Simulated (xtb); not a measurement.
C₃H₇O, charge -1, singlet, geometry from GFN2-xTB (a state made from the parent by changing its charge), atoms displaced at random by about 0.02 Å a coordinate; GFN2-xTB in xtb.

Here is a job for xtb.
```
$ xtb mol.xyz --gfn 2 --chrg -1 --opt --input xcontrol --json

# file mol.xyz
11

C     -1.13589686    -0.82520002     0.00715981
C     -0.05232825     0.31140087    -0.23850596
C      1.32496553    -0.41320078    -0.23171914
O     -0.16773494     1.28404736     0.57299418
H     -0.96503289    -1.26403040     0.99080350
H     -1.01182972    -1.66572960    -0.78932235
H     -2.12452284    -0.46619101    -0.05858448
H     -0.22873460     0.56710091    -1.34917570
H      1.51439891    -0.82077867     0.79664304
H      1.39967796    -1.18872127    -0.96823372
H      2.14260502     0.30730710    -0.43607797

# file xcontrol
$opt
  engine=inertial
$end
```

Problem. Predict the main parts of the log of this xtb run.

Solution. 
```
   ID    Z sym.   atoms
    1    6 C      1-3
    2    8 O      4
    3    1 H      5-11

           -------------------------------------------------
          |                Calculation Setup                |
           -------------------------------------------------

           -------------------------------------------------
          |                 G F N 2 - x T B                 |
           -------------------------------------------------

          ...................................................
          :                      SETUP                      :
          :.................................................:
          :  # basis functions                  23          :
          :  # atomic orbitals                  23          :
          :  # shells                           15          :
          :  # electrons                        26          :
          :  max. iterations                   250          :
          :  Hamiltonian                  GFN2-xTB          :
          :  restarted?                      false          :
          :  GBSA solvation                  false          :
          :  PC potential                    false          :
          :  electronic temp.          300.0000000     K    :
          :  accuracy                    1.0000000          :
          :  -> integral cutoff          0.2500000E+02      :
          :  -> integral neglect         0.1000000E-07      :
          :  -> SCF convergence          0.1000000E-05 Eh   :
          :  -> wf. convergence          0.1000000E-03 e    :
          :  Broyden damping             0.4000000          :
          :  net charge                         -1          :
          :  unpaired electrons                  0          :
          ...................................................

 iter      E             dE          RMSdq      gap      omega  full diag
   1    -14.2580626 -0.142581E+02  0.427E+00   11.65       0.0  T
   2    -14.3491619 -0.910993E-01  0.181E+00    9.95       1.0  T
   3    -14.3505031 -0.134124E-02  0.985E-01    9.59       1.0  T
   4    -14.3508188 -0.315709E-03  0.225E-01    9.38       1.0  T
   5    -14.3508546 -0.358112E-04  0.463E-02    9.50       1.0  T
   6    -14.3508631 -0.844950E-05  0.221E-02    9.50       1.4  T
   7    -14.3508638 -0.740597E-06  0.585E-03    9.49       5.2  T
   8    -14.3508638 -0.114234E-07  0.261E-03    9.50      11.6  T
   9    -14.3508639 -0.325484E-07  0.546E-04    9.49      55.3  T
  10    -14.3508639 -0.454389E-09  0.139E-04    9.49     216.4  T

   *** convergence criteria satisfied after 10 iterations ***

         :::::::::::::::::::::::::::::::::::::::::::::::::::::
         ::                     SUMMARY                     ::
         :::::::::::::::::::::::::::::::::::::::::::::::::::::
         :: total energy             -14.202244681052 Eh    ::
         :: gradient norm              0.083541379605 Eh/a0 ::
         :: HOMO-LUMO gap              9.494593592895 eV    ::
         ::.................................................::
         :: SCC energy               -14.350861720027 Eh    ::
         :: -> isotropic ES            0.191073673585 Eh    ::
         :: -> anisotropic ES          0.012454889029 Eh    ::
         :: -> anisotropic XC          0.000113166513 Eh    ::
         :: -> dispersion             -0.005937903890 Eh    ::
         :: repulsion energy           0.148617038975 Eh    ::
         :: add. restraining           0.000000000000 Eh    ::
         :: total charge              -1.000000000000 e     ::
         :::::::::::::::::::::::::::::::::::::::::::::::::::::

      -----------------------------------------------------------
     |              Fast Inertial Relaxation Engine              |
      -----------------------------------------------------------

          ...................................................
          :                      SETUP                      :
[...]
 * total energy  :   -14.2079838 Eh     change    :  -0.4644867E-06 Eh
 * total energy  :   -14.2079844 Eh     change    :  -0.6083099E-06 Eh
 * total energy  :   -14.2079851 Eh     change    :  -0.6878578E-06 Eh
 * total energy  :   -14.2079858 Eh     change    :  -0.7045923E-06 Eh
 * total energy  :   -14.2079865 Eh     change    :  -0.6736773E-06 Eh
 * total energy  :   -14.2079872 Eh     change    :  -0.6843510E-06 Eh
 * total energy  :   -14.2079879 Eh     change    :  -0.6983831E-06 Eh
 * total energy  :   -14.2079886 Eh     change    :  -0.7705154E-06 Eh
 * total energy  :   -14.2079896 Eh     change    :  -0.9486262E-06 Eh
 * total energy  :   -14.2079908 Eh     change    :  -0.1224298E-05 Eh
 * total energy  :   -14.2079923 Eh     change    :  -0.1501187E-05 Eh
 * total energy  :   -14.2079939 Eh     change    :  -0.1614359E-05 Eh
   *** GEOMETRY OPTIMIZATION CONVERGED AFTER 54 CYCLES ***
         :: total energy             -14.207993931740 Eh    ::
[...]
        11        2.0000           -0.2129136              -5.7937
        12        2.0000           -0.0935838              -2.5465
        13        2.0000           -0.0916862              -2.4949 (HOMO)
        14                          0.2819935               7.6734 (LUMO)
        15                          0.2961019               8.0573
        16                          0.2976323               8.0990
        17                          0.3305710               8.9953
        18                          0.3681056              10.0167
        19                          0.3696781              10.0595
        20                          0.4050469              11.0219
        21                          0.4200606              11.4304
        22                          0.4272911              11.6272
        23                          0.6309316              17.1685
      -------------------------------------------------------------
                  HL-Gap            0.3736797 Eh           10.1683 eV
             Fermi-level            0.0951536 Eh            2.5893 eV

     #   Z          covCN         q      C6AA      α(0)
     1   6 C        3.745    -0.097    22.433     6.756
     2   6 C        3.697     0.199    17.604     6.001
     3   6 C        3.745    -0.097    22.431     6.756
     4   8 O        0.855    -0.761    30.415     7.394
     5   1 H        0.925    -0.010     3.231     2.811
     6   1 H        0.924    -0.036     3.769     3.036
     7   1 H        0.925    -0.009     3.210     2.802
     8   1 H        0.907    -0.135     6.989     4.136
     9   1 H        0.925    -0.009     3.225     2.808
    10   1 H        0.924    -0.036     3.772     3.037
    11   1 H        0.925    -0.008     3.208     2.801

 Mol. C6AA /au·bohr⁶  :       1075.801741
 Mol. C8AA /au·bohr⁸  :      21192.963435
 Mol. α(0) /au        :         48.338794

Wiberg/Mayer (AO) data.
largest (>0.10) Wiberg bond orders for each atom

 ---------------------------------------------------------------------------
     #   Z sym  total        # sym  WBO       # sym  WBO       # sym  WBO
 ---------------------------------------------------------------------------
     1   6 C    3.976 --     7 H    0.991     5 H    0.991     6 H    0.989
                             2 C    0.920
     2   6 C    3.974 --     4 O    1.236     3 C    0.920     1 C    0.920
                             8 H    0.900
     3   6 C    3.976 --    11 H    0.991     9 H    0.991    10 H    0.989
                             2 C    0.920
     4   8 O    1.456 --     2 C    1.236
     5   1 H    1.000 --     1 C    0.991
     6   1 H    0.999 --     1 C    0.989
     7   1 H    1.000 --     1 C    0.991
     8   1 H    0.982 --     2 C    0.900
     9   1 H    1.000 --     3 C    0.991
    10   1 H    0.999 --     3 C    0.989
    11   1 H    1.000 --     3 C    0.991
 ---------------------------------------------------------------------------

Topologies differ in total number of bonds
Writing topology from bond orders to xtbtopo.mol

molecular dipole:
                 x           y           z       tot (Debye)
 q only:        0.208      -1.447      -0.434
   full:        0.263      -1.871      -0.667       5.094
molecular quadrupole (traceless):
                xx          xy          yy          xz          yz          zz
 q only:        1.921       0.733      -3.718       0.508      -2.987       1.797
  q+dip:        2.809       1.016      -5.007       0.673      -4.170       2.198
   full:        2.804       1.009      -4.848       0.616      -3.936       2.044

optimized geometry written to: xtbopt.xyz

           -------------------------------------------------
          | TOTAL ENERGY              -14.207993931740 Eh   |
          | GRADIENT NORM               0.000761301452 Eh/α |
          | HOMO-LUMO GAP              10.168341911250 eV   |
           -------------------------------------------------
```
